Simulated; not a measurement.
The numbers below are computed, except where a source is named.
The nobelium ion No+, configuration [Rn] 5f14 7s1.

Level of theory: scalar-relativistic Kohn-Sham, LDA (Slater exchange, Perdew-Wang correlation), spin-polarised, spherical densities, finite nucleus; open shells are filled with parallel spins first (spin-orbit coupling, left out, can overturn this in heavy ions); Fermi nuclear charge, rms radius 5.9 fm (estimated from 0.836 A^(1/3) + 0.57 fm); hard spherical wall at 7 bohr (a radial shooting solver on a logarithmic mesh with Libxc functionals).

Energy parts (eV):
| part | energy |
|---|---|
| total | -993868.71 |
| kinetic | 1227698.40 |
| electron-nucleus | -2570669.51 |
| Hartree | 364183.79 |
| exchange-correlation | -15081.39 |

Orbitals (lengths in bohr, moments of r in powers of bohr; <r^-3> diverges for s and p1/2; r(max) is where P^2 peaks; r(90%) holds 90 % of the orbital's charge):
orbital  occ.  eigenvalue (eV)    r(max)  r(90%)   <1/r>  <r^-3>
1s up       1        -149837.5  0.006640  0.0218   149.7       -
1s down     1        -149837.5  0.006640  0.0218   149.7       -
2s up       1        -29199.58   0.04087  0.0766   35.36       -
2s down     1        -29199.58   0.04087  0.0766   35.36       -
2p up       3        -23258.30   0.03613  0.0770   27.62   74660
2p down     3        -23258.30   0.03613  0.0770   27.62   74660
3s up       1        -7608.505    0.1167   0.186   12.88       -
3s down     1        -7608.504    0.1167   0.186   12.88       -
3p up       3        -5996.869    0.1222   0.199   10.74   18870
3p down     3        -5996.868    0.1222   0.199   10.74   18870
3d up       5        -4814.613    0.1004   0.188   9.831    1885
3d down     5        -4814.612    0.1004   0.188   9.831    1885
4s up       1        -2050.622    0.2586   0.386   5.649       -
4s down     1        -2050.618    0.2586   0.386   5.649       -
4p up       3        -1526.490    0.2817   0.427   4.811    5237
4p down     3        -1526.485    0.2817   0.427   4.811    5237
4d up       5        -1076.249    0.2841   0.451   4.335   486.1
4d down     5        -1076.244    0.2841   0.451   4.336   486.1
4f up       7        -626.4312    0.2419   0.451   3.996   112.7
4f down     7        -626.4275    0.2419   0.451   3.996   112.7
5s up       1        -479.0434    0.5233   0.768   2.633       -
5s down     1        -479.0425    0.5233   0.768   2.633       -
5p up       3        -309.2424    0.5882   0.882   2.221    1384
5p down     3        -309.2412    0.5882   0.882   2.221    1384
5d up       5        -153.4347    0.6544    1.04   1.867   108.1
5d down     5        -153.4289    0.6544    1.04   1.867   108.2
5f up       7         -12.8779    0.7855    1.71   1.279   13.15
5f down     7         -12.8269    0.7853    1.70   1.283   13.20
6s up       1         -70.8858     1.096    1.72   1.104       -
6s down     1         -70.8448     1.096    1.72   1.105       -
6p up       3         -32.8503     1.352    2.29  0.8266   194.9
6p down     3         -32.7041     1.351    2.27  0.8299   196.6
6d up       0          -6.2452     2.221    4.32  0.4449   4.483
6d down     0          -5.6215     2.162    4.29  0.4528   4.759
6f up       0           3.6952     4.455    5.65  0.2675  0.4356
6f down     0           4.3625     4.521    5.69  0.2632  0.3981
7s up       1         -10.1106     2.908    4.59  0.3807       -
7s down     0          -9.3160     2.886    4.61  0.3819       -
7p up       0          -4.3751     3.839    5.31  0.3123   25.88
7p down     0          -3.6313     3.875    5.34  0.3085   24.77

The highest occupied level is 7s up at -10.111 eV. The density falls to 0.001 e/bohr^3 at r = 4.27 bohr. The electron density at the nucleus is 1.629e+07 e/bohr^3 (large components only). The spin density at the nucleus is 421.6 e/bohr^3 (1s 1.3, 2s 0.3, 3s 0.2, 4s -0.2, 5s 0.3, 6s -4.3, 7s 423.8).

Timing: the run behind this took 0.37 s (wall time) on one thread (processor not recorded).
